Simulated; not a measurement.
C2H5AlBF, SMILES `C[B]1[AlH][CH]1F`. Total charge 0; spin multiplicity 1.

```
atom   x (Å)   y (Å)   z (Å)
  C1  -0.731   0.597   1.442
  B2   0.019  -0.062   0.242
 Al3   1.278  -1.423  -0.452
  C4   0.042   0.172  -1.199
  F5  -0.652   1.111  -1.891
  H6  -1.371   1.422   1.118
  H7  -1.360  -0.129   1.964
  H8  -0.029   0.989   2.183
  H9   2.174  -2.306  -1.423
 H10   0.629  -0.370  -1.983
```

(1) What are the harmonic wavenumbers in cm⁻¹ at PBE0-D4/def2-TZVP (finite differences of forces, unscaled)? (Estimate.)

(2) Is this a minimum?

(3) Give the ideal-gas thermochemistry at 298.15 K and 1 bar (rigid rotor, harmonic oscillator; point group Cs, symmetry number 1).

Results:

(1) Computed: 73, 91, 166, 232, 375, 405, 448, 458, 617, 648, 830, 891, 948, 1108, 1319, 1429, 1458, 1464, 1555, 1908, 2833, 3044, 3113, 3118.

(2) Yes, all 24 modes are real.

(3) Zero-point energy 170.7 kJ/mol; H(298) − E = 192.0 kJ/mol; entropy 347.9 J/(mol·K), of which translation 164.4, rotation 112.4, vibration 71.1; G(298) − E = 88.2 kJ/mol. Modes under 100 cm⁻¹ are hindered rotations or soft bends, so the harmonic entropy is rough.

Wall times of runs on this molecule (10 atoms): PBE0-D4/def2-TZVP relaxation, 48 s; PBE0-D4/def2-TZVP vibrational analysis, 3.5 min. They ran on 2 threads of Arm Neoverse V2. The hosts were shared, and the program was a development build.
